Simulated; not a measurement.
Nudged elastic band run: Cl3FH2SZr

The input (input.yaml):

```yaml
crystal:
  periodic: [false, false, false]
  atoms:
    - { symbol: Zr, position_ang: [0.084434, -0.01533, 0.083638] }
    - { symbol: Cl, position_ang: [-0.022663, -0.62341, 2.355281] }
    - { symbol: Cl, position_ang: [2.152754, -0.36375, -0.988138] }
    - { symbol: Cl, position_ang: [-1.242366, 1.822773, -0.552655] }
    - { symbol: F, position_ang: [-0.913572, -1.415725, -0.684211] }
    - { symbol: S, position_ang: [1.673814, 2.235367, 1.108689] }
    - { symbol: H, position_ang: [2.557666, 1.580179, 1.89363] }
    - { symbol: H, position_ang: [0.915831, 2.624895, 2.157767] }
basis:
  gaussian: { orbitals: def2-SVP }
hamiltonian:
  xc: pbe0
neb:
  order_check: false
  images: 7
  f_tol: 0.03
  max_iterations: 60
  final_atoms:
    - { symbol: Zr, position_ang: [0.4892395, 0.45738404, -0.12619959] }
    - { symbol: Cl, position_ang: [-0.97640211, 0.83067806, 2.54650538] }
    - { symbol: Cl, position_ang: [1.75946815, 0.08207574, -2.04385894] }
    - { symbol: Cl, position_ang: [-1.41643521, 1.54394967, -0.9400701] }
    - { symbol: F, position_ang: [0.35761276, -1.30381892, 0.53725857] }
    - { symbol: S, position_ang: [1.99067793, 1.90503379, 1.21493326] }
    - { symbol: H, position_ang: [2.84084333, 0.87864631, 1.46113486] }
    - { symbol: H, position_ang: [0.16089365, 1.45105031, 2.72429755] }
  initial_path:
    images:
      - { positions_ang: [[0.084434, -0.01533, 0.083638], [-0.022663, -0.62341, 2.355281], [2.152754, -0.36375, -0.988138], [-1.242366, 1.822773, -0.552655], [-0.913572, -1.415725, -0.684211], [1.673814, 2.235367, 1.108689], [2.557666, 1.580179, 1.89363], [0.915831, 2.624895, 2.157767]] }
      - { positions_ang: [[0.05877793, -0.00716878, 0.06254312], [-0.01583663, -0.46928234, 2.48372712], [2.20233642, -0.27721934, -0.95588931], [-1.22553496, 1.89240195, -0.61779378], [-0.93131362, -1.455799, -0.67961858], [1.63620751, 2.2357674, 1.05763732], [2.56789538, 1.62926268, 1.83867131], [0.91336597, 2.29703643, 2.18472378]] }
      - { positions_ang: [[0.03312185, 0.00099244, 0.04144823], [-0.00901025, -0.31515468, 2.61217324], [2.25191884, -0.19068868, -0.92364062], [-1.20870391, 1.9620309, -0.68293255], [-0.94905524, -1.495873, -0.67502615], [1.59860101, 2.23616781, 1.00658565], [2.57812477, 1.67834637, 1.78371263], [0.91090093, 1.96917786, 2.21168057]] }
      - { positions_ang: [[0.00746578, 0.00915366, 0.02035335], [-0.00218388, -0.16102702, 2.74061937], [2.30150126, -0.10415802, -0.89139192], [-1.19187287, 2.03165985, -0.74807133], [-0.96679685, -1.53594701, -0.67043373], [1.56099452, 2.23656821, 0.95553397], [2.58835415, 1.72743005, 1.72875394], [0.9084359, 1.64131929, 2.23863735]] }
      - { positions_ang: [[-0.0181903, 0.01731487, -0.00074153], [0.00464249, -0.00689936, 2.86906549], [2.35108368, -0.01762736, -0.85914323], [-1.17504182, 2.1012888, -0.8132101], [-0.98453847, -1.57602101, -0.6658413], [1.52338802, 2.23696861, 0.90448229], [2.59858354, 1.77651374, 1.67379525], [0.90597087, 1.31346072, 2.26559414]] }
      - { positions_ang: [[0.10866715, 0.12733217, -0.03210605], [-0.24061866, 0.20249499, 2.78842546], [2.20317979, 0.00729841, -1.15532216], [-1.23539017, 1.96195402, -0.8449251], [-0.64900066, -1.50797049, -0.36506633], [1.6402105, 2.1539849, 0.98209504], [2.65914848, 1.55204688, 1.62063015], [0.71970156, 1.34785812, 2.38026999]] }
      - { positions_ang: [[0.2355246, 0.23734946, -0.06347056], [-0.48587981, 0.41188935, 2.70778544], [2.05527591, 0.03222419, -1.45150109], [-1.29573852, 1.82261923, -0.8766401], [-0.31346286, -1.43991996, -0.06429137], [1.75703297, 2.0710012, 1.05970778], [2.71971343, 1.32758002, 1.56746506], [0.53343226, 1.38225552, 2.49494584]] }
      - { positions_ang: [[0.36238205, 0.34736675, -0.09483507], [-0.73114096, 0.6212837, 2.62714541], [1.90737203, 0.05714997, -1.74768002], [-1.35608686, 1.68328445, -0.9083551], [0.02207495, -1.37186944, 0.2364836], [1.87385545, 1.98801749, 1.13732052], [2.78027838, 1.10311317, 1.51429996], [0.34716296, 1.41665292, 2.6096217]] }
      - { positions_ang: [[0.4892395, 0.45738404, -0.12619959], [-0.97640211, 0.83067806, 2.54650538], [1.75946815, 0.08207574, -2.04385894], [-1.41643521, 1.54394967, -0.9400701], [0.35761276, -1.30381892, 0.53725857], [1.99067793, 1.90503379, 1.21493326], [2.84084333, 0.87864631, 1.46113486], [0.16089365, 1.45105031, 2.72429755]] }
```

Command:

```bash
$ dft run input.yaml --threads 4 --pin off --max-ram 5120MiB --backend cpu --events-out ev --progress --plain --runs-dir out
```

Output, in part (warnings, iteration lines, the closing report on the highest movable image, with atoms numbered from 0):

```
NEB end point (image 0): max|allowed force component| = 3.754e-3 eV/Å (the criterion of neb.relax_end_points is 1.000e-2)
NEB end point (image 8): max|allowed force component| = 1.142e-2 eV/Å (the criterion of neb.relax_end_points is 1.000e-2)
NEB iter   1: max|band force component| = 5.676e0 eV/Å  barrier→ = 3.1374 eV  barrier← = 2.1648 eV  Δτ_max = 0.2000 Å  (258 SCF iters)
NEB iter   2: max|band force component| = 1.703e0 eV/Å  barrier→ = 1.4668 eV  barrier← = 0.4942 eV  Δτ_max = 0.2000 Å  (248 SCF iters)
NEB iter   3: max|band force component| = 1.232e0 eV/Å  barrier→ = 1.0796 eV  barrier← = 0.1070 eV  Δτ_max = 0.1961 Å  (224 SCF iters)
NEB iter   4: max|band force component| = 9.928e-1 eV/Å  barrier→ = 1.0524 eV  barrier← = 0.0798 eV  Δτ_max = 0.2000 Å  (231 SCF iters)
NEB iter   5: max|band force component| = 6.279e-1 eV/Å  barrier→ = 1.0322 eV  barrier← = 0.0596 eV  Δτ_max = 0.2000 Å  (223 SCF iters)
NEB iter   6: max|band force component| = 7.967e-1 eV/Å  barrier→ = 1.0299 eV  barrier← = 0.0573 eV  Δτ_max = 0.0996 Å  (221 SCF iters)
NEB iter   7: max|band force component| = 5.258e-1 eV/Å  barrier→ = 1.0180 eV  barrier← = 0.0454 eV  Δτ_max = 0.0987 Å  (221 SCF iters)
NEB iter   8: max|band force component| = 3.104e-1 eV/Å  barrier→ = 1.0114 eV  barrier← = 0.0388 eV  CI = image 7  Δτ_max = 0.0983 Å  (221 SCF iters)
NEB iter   9: max|band force component| = 2.951e-1 eV/Å  barrier→ = 1.0112 eV  barrier← = 0.0386 eV  CI = image 7  Δτ_max = 0.1004 Å  (213 SCF iters)
NEB iter  10: max|band force component| = 4.666e-1 eV/Å  barrier→ = 1.0199 eV  barrier← = 0.0473 eV  CI = image 7  Δτ_max = 0.0500 Å  (215 SCF iters)
NEB iter  11: max|band force component| = 3.069e-1 eV/Å  barrier→ = 1.0219 eV  barrier← = 0.0493 eV  CI = image 7  Δτ_max = 0.0496 Å  (210 SCF iters)
NEB iter  12: max|band force component| = 1.050e-1 eV/Å  barrier→ = 1.0225 eV  barrier← = 0.0499 eV  CI = image 7  Δτ_max = 0.0984 Å  (221 SCF iters)
NEB iter  13: max|band force component| = 1.133e-1 eV/Å  barrier→ = 1.0225 eV  barrier← = 0.0499 eV  CI = image 7  Δτ_max = 0.0498 Å  (207 SCF iters)
NEB iter  14: max|band force component| = 6.109e-2 eV/Å  barrier→ = 1.0221 eV  barrier← = 0.0495 eV  CI = image 7  Δτ_max = 0.0496 Å  (211 SCF iters)
NEB iter  15: max|band force component| = 6.041e-2 eV/Å  barrier→ = 1.0217 eV  barrier← = 0.0491 eV  CI = image 7  Δτ_max = 0.0498 Å  (223 SCF iters)
NEB iter  16: max|band force component| = 5.301e-2 eV/Å  barrier→ = 1.0216 eV  barrier← = 0.0490 eV  CI = image 7  Δτ_max = 0.0502 Å  (222 SCF iters)
NEB iter  17: max|band force component| = 4.747e-2 eV/Å  barrier→ = 1.0215 eV  barrier← = 0.0489 eV  CI = image 7  Δτ_max = 0.0357 Å  (204 SCF iters)
NEB iter  18: max|band force component| = 3.059e-2 eV/Å  barrier→ = 1.0215 eV  barrier← = 0.0489 eV  CI = image 7  Δτ_max = 0.0108 Å  (204 SCF iters)
NEB iter  19: max|band force component| = 1.316e-2 eV/Å  barrier→ = 1.0215 eV  barrier← = 0.0489 eV  CI = image 7  Δτ_max = 0.0000 Å  (370 SCF iters)
Total energy: -52405.22259560 eV, -1925.8564088526 hartree
Atom 0 at     0.335899     0.448000    -0.033750 Å, force     0.001375     0.003953     0.001018 eV/Å
Atom 1 at    -0.789330     0.803182     2.483277 Å, force     0.002617     0.000337    -0.000195 eV/Å
Atom 2 at     1.791981     0.266033    -1.847884 Å, force     0.000382     0.000363     0.000116 eV/Å
Atom 3 at    -1.523655     1.485199    -0.984858 Å, force     0.000168     0.000147    -0.000202 eV/Å
Atom 4 at     0.176267    -1.380697     0.377992 Å, force    -0.000732    -0.002518     0.001067 eV/Å
Atom 5 at     1.936229     1.918510     1.360375 Å, force    -0.001669    -0.001442    -0.001903 eV/Å
Atom 6 at     2.775454     0.891305     1.635392 Å, force     0.000376    -0.000080     0.000041 eV/Å
Atom 7 at     0.503053     1.413469     2.383457 Å, force    -0.002516    -0.000760     0.000057 eV/Å
Dipole moment:     0.238290     0.051813     0.341234 e Å
```

The run converged. A vibrational analysis at the climbing image gives one clearly imaginary mode, 185i cm⁻¹: a first-order saddle point. The orbitals stay closed-shell, which can raise the energy where a bond breaks towards radicals; this wasn't checked here.

Final band (atoms are numbered from 1 in the order of the input):

| image | path coordinate (Å) | energy (kJ/mol) | S6–H8 (Å) | Cl2–H8 (Å) |
| --- | --- | --- | --- | --- |
| 0 | 0.00 | 0.0 | 1.35 | 3.39 |
| 1 | 0.62 | 1.6 | 1.35 | 3.12 |
| 2 | 1.24 | 7.3 | 1.35 | 2.95 |
| 3 | 1.86 | 16.2 | 1.35 | 2.87 |
| 4 | 2.48 | 23.2 | 1.35 | 2.80 |
| 5 | 3.10 | 31.7 | 1.35 | 2.50 |
| 6 | 3.73 | 60.5 | 1.41 | 1.99 |
| 7 | 4.35 | 98.6 | 1.83 | 1.43 |
| 8 | 5.06 | 93.8 | 2.42 | 1.31 |

The run took 6.8 min on 4 threads of Arm Neoverse V2 (shared host), peak memory 0.39 GiB.
